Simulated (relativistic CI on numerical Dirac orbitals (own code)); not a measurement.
## Energy levels of Fm82+

Computed by Dirac-Coulomb-Breit CI, KLI orbitals optimised for each configuration, model QED (radiative potential, 1s self-energy scaled to tabulated hydrogen-like ionisation energies), unscaled Slater integrals (own radial code, finite nucleus).

Configurations in the expansion (outside the closed core [Ne]): 3s2 3p6, 3s2 3p5 3d, 3s 3p6 3d, 3s2 3p5 4s, 3s2 3p5 4p, 3s2 3p5 4d, 3s2 3p5 4f, 3s 3p6 4s, 3p6 3d2, 3p5 3d3, 3p5 3d2 4s, 3p5 3d2 4p, 3p5 3d2 4d, 3p5 3d2 4f, 3p6 3d 4s, 3p5 3d 4s2, 3p5 3d 4s 4p, 3p5 3d 4s 4d, 3p5 3d 4s 4f. Double excitations out of closed p, d and f shells are left out; levels of such configurations are missing from the list, as are those of other unlisted configurations, and high levels can miss mixing partners.

```
No.  Configuration  Term  J  E (10³ cm⁻¹)    %  Landé g  Lifetime (s)
  1        3s2 3p6    1S  0           0.0  100                       
  2     3s2 3p5 3d   3P°  0        2851.0  100                       
  3     3s2 3p5 3d   3P°  1        3001.0   60    1.092      3.27e-11
  4     3s2 3p5 3d   3F°  3        3016.4   54    1.042      1.46e-01
  5     3s2 3p5 3d   3D°  2        3074.3   53    1.044      1.93e-04
  6     3s2 3p5 3d   3F°  4        5473.3  100    1.225      6.33e-09
  7     3s2 3p5 3d   1D°  2        5545.8   47    1.186      5.72e-09
  8     3s2 3p5 3d   3D°  3        5674.3   71    1.213      5.38e-09
  9     3s2 3p5 3d   1P°  1        6023.7   59    1.024      2.27e-13
 10     3s2 3p5 3d   3F°  2       15560.0   74    0.738      2.81e-11
 11     3s2 3p5 3d   3D°  1       16014.5   48    0.812      2.07e-14
 12     3s2 3p5 3d   3P°  2       18131.0   47    1.263      2.77e-11
 13     3s2 3p5 3d   3F°  3       18188.5   44    1.085      2.75e-11
 14      3s 3p6 3d    3D  1       18484.6  100    0.476      1.28e-14
 15      3s 3p6 3d    3D  2       18575.2   65    1.079      1.26e-14
 16      3s 3p6 3d    3D  3       21023.3  100    1.307      1.27e-14
 17      3s 3p6 3d    1D  2       21199.4   65    1.037      1.28e-14
 18        3p6 3d2    3F  2       37165.6   70    0.763              
 19        3p6 3d2    3P  0       37477.7   64                       
 20     3s2 3p5 4s   3P°  2       37478.2  100    1.476      2.02e-12
 21     3s2 3p5 4s   1P°  1       37527.9   66    1.139      6.51e-15
 22     3s2 3p5 4p    3P  1       38590.8   50    1.481      1.16e-14
 23     3s2 3p5 4p    3D  2       38607.3   50    1.141      1.16e-14
 24        3p6 3d2    3F  3       39659.3  100    1.059              
 25        3p6 3d2    3P  2       39789.5   50    1.147              
 26        3p6 3d2    1G  4       39822.6   77    1.033              
 27        3p6 3d2    3P  1       39862.8  100    1.478              
 28        3p5 3d3   3D°  2       40067.4   28    1.055              
 29        3p5 3d3   3P°  1       40157.5   24    1.025              
 30        3p5 3d3   3F°  3       40182.4   26    1.039              
 31        3p5 3d3   3P°  0       40185.6   52                       
 32        3p6 3d2    3F  4       42248.7   77    1.168              
 33        3p6 3d2    1D  2       42369.6   48    1.182              
 34        3p5 3d3   5F°  3       42442.3   38    1.235              
 35        3p5 3d3   5G°  4       42506.2   33    1.164              
 36        3p5 3d3   3P°  2       42531.3   22    1.361              
 37        3p5 3d3   3H°  6       42578.5   41    1.082              
 38        3p5 3d3   5D°  2       42582.6   39    1.199              
 39        3p5 3d3   5D°  1       42592.1   39    0.982              
 40        3p5 3d3   3G°  5       42593.3   34    1.113              
 41        3p5 3d3   3G°  3       42617.0   42    1.038              
 42        3p5 3d3   3F°  4       42620.1   26    1.030              
 43        3p5 3d3   5D°  0       42621.0   41                       
 44        3p6 3d2    1S  0       42668.6   64                       
 45        3p5 3d3   3G°  4       42693.2   37    1.073
```

Energies count from the lowest computed level; ° marks odd parity; lifetimes are radiative, by E1, M1, E2, M2, E3 decay to levels of this space only; some are left blank where a channel outside the calculation adds to the decay or the decay crosses a small, uncertain gap.

The mean weight of the leading LS term, summed over parents, in these 45 levels is 58 %, and that of the leading jj configuration (from the same eigenvectors) 100 %, so jj coupling describes them better and the LS labels are nominal.

At this charge energies of transitions that change n are usually good to better than 1 %, and those within a shell (Δn = 0) to a few per cent.

LS names give the leading component of a level, which can be under half, so a name can repeat, a term be missing and a line seem to break the LS rules.

Time and hardware: the calculation behind this took 1.2 s (wall time) on one thread of Intel Xeon 6975P-C (Granite Rapids). The host was shared with other jobs.
